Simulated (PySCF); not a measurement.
**Finite-field polarisability of Li⁻ (lithium, charge -1)**

[He] 2s2, closed-shell 1S. Calculation: PySCF 2.14, in x2c-TZVPPall with one added diffuse shell each of s, p type (6s4p1d, 23 functions); the spin-free X2C one-electron Hamiltonian (Gaussian nucleus). Frozen: 1s2. Energy changes in a uniform field (μhartree):

```
axis   F (au)        HF       MP2      CCSD   CCSD(T)
   x  0.00049  -101.974   -91.103   -70.240   -70.240
   x  0.00098  -407.086  -363.706  -281.582  -281.582
```

(1) Derive α along x at CCSD(T) from the two fields.

(2) And the mean polarisability at each level?

The polarisability of an anion needs two sets of diffuse s and p functions; this basis lacks them, so these values show the method and not the converged property.

Answers

(1) With ΔE = −αF²/2 − γF⁴/24, α = −(16 ΔE(F) − ΔE(2F))/(6F²) = 584.7 bohr³.

(2) HF 850.0, MP2 759.4, CCSD 584.7, CCSD(T) 584.7 bohr³.
